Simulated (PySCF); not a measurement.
## Assignment exercise: C$_{7}$H$_{10}$F$_{2}$O$_{2}$

Numbering as in the mapped SMILES `[F:1][CH:2]([F:3])[O:4][C@@:5]12[CH2:6][CH2:7][CH2:8][CH2:9][C@@H:10]1[O:11]2`; H(Xn) means a hydrogen on atom n. Ha(C6), Ha(C7), Ha(C8), Ha(C9) are cis to O11 on the ring; Hb(C6), Hb(C7), Hb(C8), Hb(C9) are trans to O11 on the ring.

- σ from GIAO-PBE0/pcSseg-1
- coordinates at the GFN2-xTB level
- program: PySCF 2.14
- one conformer, no solvent, no relativistic terms

Referencing at the same level of theory: TMS for 13C (σref 186.93) and 1H (σref 31.72).

Question: Assign these signals to the numbered atoms. 13C{1H} NMR (computed): δ 123.4, 82.2, 58.9, 32.8, 29.3, 24.9, 23.6.

Answer: 
| δ (ppm) | atoms | environment | reason |
| --- | --- | --- | --- |
| 123.4 | C2 | sp3 CH bonded to 2 F and O | 3 electronegative neighbours deshield it |
| 82.2 | C5 | epoxide ring carbon | 2 electronegative neighbours deshield it |
| 58.9 | C10 | epoxide ring carbon | – |
| 32.8 | C6 | sp3 CH2 in a ring | saturated and bonded to C and H only |
| 29.3 | C9 | sp3 CH2 in a ring | – |
| 24.9 | C8 | sp3 CH2 in a ring | – |
| 23.6 | C7 | sp3 CH2 in a ring | – |

C8 and C7 lie closer than the usual error of such a calculation, so a measured spectrum could show them in the other order.

Question: Assign these signals to the numbered atoms. 1H NMR (500 MHz, computed): δ 6.55 (m, 1H), 3.11 (m, 1H), 2.48 (m, 1H), 2.10 (m, 1H), 2.01 (m, 1H), 1.64 (m, 1H), 1.56 (m, 1H), 1.50 (m, 1H), 1.22 (m, 1H), 1.15 (m, 1H).

Answer: 
| δ (ppm) | atoms | environment | reason |
| --- | --- | --- | --- |
| 6.55 | H(C2) | hydrogen on an sp3 CH bonded to 2 F and O | its carbon carries F and O, hence the downfield position |
| 3.11 | H(C10) | hydrogen on an epoxide ring carbon | its carbon carries O, an electronegative neighbour |
| 2.48 | Ha(C6) | hydrogen on an sp3 CH2 in a ring | – |
| 2.10 | Hb(C6) | hydrogen on an sp3 CH2 in a ring | – |
| 2.01 | Hb(C9) | hydrogen on an sp3 CH2 in a ring | – |
| 1.64 | Ha(C9) | hydrogen on an sp3 CH2 in a ring | – |
| 1.56 | Hb(C7) | hydrogen on an sp3 CH2 in a ring | far from electronegative atoms and π systems |
| 1.50 | Ha(C8) | hydrogen on an sp3 CH2 in a ring | – |
| 1.22 | Ha(C7) | hydrogen on an sp3 CH2 in a ring | – |
| 1.15 | Hb(C8) | hydrogen on an sp3 CH2 in a ring | – |

Hb(C6) and Hb(C9); Ha(C9) and Hb(C7); Hb(C7) and Ha(C8); Ha(C7) and Hb(C8) lie closer than the usual error of such a calculation, so a measured spectrum could show them in the other order.

Splittings by 19F in the carbon and heteronuclear signals aren't shown, as no couplings were computed. Shifts are as computed. Against solution values, carbons near 30 ppm lie about +3 ppm off and those near 130 ppm about +5 ppm. Of 1211 compounds with measured shifts, 218 miss one by over three times the rms of a fit or turn the order of signals round; such compounds aren't used in these exercises. Multiplicities follow the n + 1 count of equivalent neighbours, as no J values were calculated; m marks all less simple cases, F and P coupling included.

Timing: the PBE0/pcSseg-1 NMR shielding run behind this (21 atoms in its input) took 68 s on one thread of Intel Xeon Platinum 8259CL, with a peak memory of 1.1 GiB. The host was shared, so the time is rough.
